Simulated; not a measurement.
`[SiH3][N]([SiH3])[AlH][Cl]` + `C=C(N)Br` → `C=C(Br)N[SiH3]` + `[SiH3][NH][AlH][Cl]`  (ligand exchange at the Si–N bond)

Computed with an electronic-structure code on PBE0-D4/def2-TZVP structures; ΔE is electronic, products minus reactants. CCSD(T)/CBS is the MP2 limit (def2-TZVPP, def2-QZVPP) plus CCSD(T) − MP2 in def2-TZVPP, frozen cores. Functionals use def2-TZVPP. B3LYP here is the variant with VWN-RPA as its local correlation; programs differ in this. For Br outer-core shells are correlated without core-valence functions, which leaves a few kJ/mol of doubt a bond. Scalar relativity is left out up to krypton. Each species was taken in one conformer, which may not be the lowest.

```json
{"level": "PBE-D4", "ΔE (kcal/mol)": "1.5", "difference from CCSD(T)/CBS": "0.2"}
{"level": "PBE0-D4", "ΔE (kcal/mol)": "1.7", "difference from CCSD(T)/CBS": "0.4"}
{"level": "B3LYP-D4", "ΔE (kcal/mol)": "0.8", "difference from CCSD(T)/CBS": "-0.5"}
{"level": "ωB97X-V", "ΔE (kcal/mol)": "1.2", "difference from CCSD(T)/CBS": "-0.1"}
{"level": "ωB97M-V", "ΔE (kcal/mol)": "1.5", "difference from CCSD(T)/CBS": "0.2"}
{"level": "B2PLYP", "ΔE (kcal/mol)": "0.4", "difference from CCSD(T)/CBS": "-0.9"}
{"level": "HF/def2-TZVPP", "ΔE (kcal/mol)": "0.3", "difference from CCSD(T)/CBS": "-1.0"}
{"level": "HF/CBS(def2)", "ΔE (kcal/mol)": "0.3", "difference from CCSD(T)/CBS": "-1.0"}
{"level": "MP2/CBS(def2)", "ΔE (kcal/mol)": "1.1", "difference from CCSD(T)/CBS": "-0.2"}
{"level": "CCSD/CBS(def2)", "ΔE (kcal/mol)": "1.1", "difference from CCSD(T)/CBS": "-0.2"}
{"level": "CCSD(T)/CBS", "ΔE (kcal/mol)": "1.3", "difference from CCSD(T)/CBS": "0"}
```

Largest T1 diagnostic among the species: 0.011.

The D4 term adds +1.1 kcal/mol with B3LYP and +0.6 kcal/mol with PBE0; it sums over pairs of atoms, weighted by their polarisabilities, and B3LYP, whose exchange is more repulsive, gets the larger term. In def2-TZVPP, CCSD(T) changes the Hartree–Fock value by +1.1 kcal/mol (the triples alone add +0.2 kcal/mol) and MP2 changes it by +0.9 kcal/mol.

CCSD(T)/CBS has its own doubt, a few kJ/mol and more with outer-core shells, so smaller differences from it don't rank the levels.

Wall-clock times of runs on species here (8 to 12 atoms): PBE-D4/def2-TZVPP single point (4 runs), 3.4 to 9.5 s each on 2 to 4 threads, plus one NVIDIA H100 GPU for one of the runs; wB97X-V/def2-TZVPP single point (4 runs), 11 to 15 s each on 2 to 4 threads, plus one NVIDIA H100 GPU for one of the runs; MP2/def2-QZVPP single point (4 runs), 9.5 to 38 s each on 2 to 4 threads, plus one NVIDIA H100 GPU for one of the runs; PBE0-D4/def2-TZVP vibrational analysis (3 runs), 1.8 to 3.2 min each on 2 threads, plus one NVIDIA H100 GPU for one of the runs. They ran on AMD EPYC 7R13 or Arm Neoverse V1. The hosts and some GPUs were shared, and the program was a development build.
